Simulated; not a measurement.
cyclo-(Cl2SnNMe)2 (C₂H₆Cl₄N₂Sn₂). The state is a triplet with charge 0. Geometry r2SCAN-D4/def2-SVP, that of the neutral singlet.

Cartesian coordinates in Å:
```
Sn -0.756 0.322 -1.268
Cl -2.493 -1.060 -2.044
Cl -0.618 2.051 -2.840
N 1.015 -0.562 -0.758
C 1.843 -1.508 -1.480
Sn 0.824 -0.216 1.247
Cl 2.579 0.962 2.252
Cl 0.457 -2.065 2.653
N -0.797 0.900 0.693
C -1.864 1.475 1.487
H 1.461 -2.546 -1.462
H 1.943 -1.204 -2.537
H 2.866 -1.519 -1.066
H -1.454 1.956 2.392
H -2.378 2.272 0.921
H -2.629 0.744 1.809
```

In the def2 sets Sn takes a core potential; there is no spin–orbit coupling. Single mean-field runs in def2-TZVP are fitted with def2-universal-jkfit. At PBE0-D4/def2-TZVP a singlet of charge 0 lies 2.58 eV below the triplet at the same geometry.

Question: Estimate the α-spin orbital energies around the gap (eV) with PBE-D4/def2-TZVP, r2SCAN-D4/def2-TZVP, PBE0-D4/def2-TZVP.

Answer: 
```
orbital  PBE-D4/def2-TZVP  r2SCAN-D4/def2-TZVP  PBE0-D4/def2-TZVP
 HOMO−5             -7.72                -8.11              -9.16
 HOMO−4             -7.60                -7.96              -9.07
 HOMO−3             -7.51                -7.95              -8.99
 HOMO−2             -7.49                -7.90              -8.94
 HOMO−1             -7.44                -7.89              -8.94
   HOMO             -4.02                -4.08              -4.55
   LUMO             -2.99                -2.95              -2.44
 LUMO+1             -1.95                -1.88              -1.33
 LUMO+2             -0.93                -0.71              -0.24
 LUMO+3             -0.43                -0.20               0.34
 LUMO+4             -0.41                -0.13               0.38
 LUMO+5             -0.40                -0.10               0.39
 β HOMO             -6.94                -7.02              -7.65
 β LUMO             -6.32                -6.24              -5.62
```

Wall times with 16 atoms in the input: PBE-D4/def2-TZVP single point, 9 s; PBE0-D4/def2-TZVP single point, 11 s; r2SCAN-D4/def2-TZVP single point, 11 s. They ran on one NVIDIA H100 GPU, with 2 threads of AMD EPYC 7R13. Launch command: `dft run in.yaml --threads 2 --pin off --events-out ev --progress --plain --max-ram 32768MiB --backend cuda --devices 0, --max-vram 18GiB`. The times give a sense of scale, and aren't a controlled comparison. The hosts and some GPUs were shared, so the times are rough. The program was a development build.
